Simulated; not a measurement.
Reactions of `[SiH3]N([SiH2]Cl)[SiH2]Cl`.

Program: an electronic-structure code. Geometries: PBE0-D4/def2-TZVP. ΔE: electronic, gas phase. CCSD(T)/CBS is the MP2 limit (def2-TZVPP, def2-QZVPP) plus CCSD(T) − MP2 in def2-TZVPP, frozen cores. Double bonds are as drawn, so ΔE can hold a change between cis and trans. Functionals use def2-TZVPP. B3LYP here is the variant with VWN-RPA as its local correlation; programs differ in this. Elements past krypton have def2 core potentials. For Ga, I outer-core shells are correlated without core-valence functions, which leaves a few kJ/mol of doubt a bond. Scalar relativity is left out up to krypton. One conformer a species, not always the lowest.

```tsv
reaction	B2PLYP (kcal/mol)	B3LYP-D4 (kcal/mol)	CCSD(T)/CBS(def2) (kcal/mol)
`[SiH3]N([SiH2]Cl)[SiH2]Cl` + `S[SiH2]Cl` → `Cl[SiH2]S[SiH2]Cl` + `[SiH3]N[SiH2]Cl`	-2.0	-1.8	-1.1
`[SiH3]N([SiH2]Cl)[SiH2]Cl` + `C[CH2][GaH][Cl]` → `[SiH3][CH2][GaH][Cl]` + `CN([SiH2]Cl)[SiH2]Cl`	14.3	14.6	15.5
`[SiH3]N([SiH2]Cl)[SiH2]Cl` + `C[SiH](N)N` → `N[SiH](N)[SiH3]` + `CN([SiH2]Cl)[SiH2]Cl`	32.3	31.4	33.9
`[SiH3]N([SiH2]Cl)[SiH2]Cl` + `FCS` → `FCS[SiH2]Cl` + `[SiH3]N[SiH2]Cl`	-0.8	0.3	1.0
`[SiH3]N([SiH2]Cl)[SiH2]Cl` + `BN(C)[SiH3]` → `CN([SiH3])[SiH2]Cl` + `BN([SiH3])[SiH2]Cl`	2.6	3.0	3.6
`[SiH3]N([SiH2]Cl)[SiH2]Cl` + `C[SiH](S)Cl` → `C[SiH](Cl)S[SiH2]Cl` + `[SiH3]N[SiH2]Cl`	-2.5	-2.4	-1.6
`[SiH3]N([SiH2]Cl)[SiH2]Cl` + `S[SiH](Cl)Cl` → `Cl[SiH2]S[SiH](Cl)Cl` + `[SiH3]N[SiH2]Cl`	-1.6	-1.8	-0.6
`[SiH3]N([SiH2]Cl)[SiH2]Cl` + `B/C=C/[SiH3]` → `[SiH3]/C=C\[SiH2]Cl` + `BN([SiH3])[SiH2]Cl`	-8.4	-8.6	-7.8
`[SiH3]N([SiH2]Cl)[SiH2]Cl` + HI → `Cl[SiH2]I` + `[SiH3]N[SiH2]Cl`	-6.8	-4.9	-5.3
`[SiH3]N([SiH2]Cl)[SiH2]Cl` + `CC=N` → `C/C=N\[SiH2]Cl` + `[SiH3]N[SiH2]Cl`	0.6	1.3	3.8
```

Largest T1 diagnostic: 0.012, for `BN(C)[SiH3]`.

Wall times of runs on species here (2 to 13 atoms): CCSD(T)/def2-QZVPP single point, 2.6 s on 2 threads; PBE0-D4/def2-TZVP vibrational analysis (16 runs), 3.6 s to 3.8 min each on 2 to 4 threads. They ran on various AMD EPYC, Arm Neoverse and Intel Xeon processors (where recorded). Some hosts were shared, so the times are rough. The program was a development build.
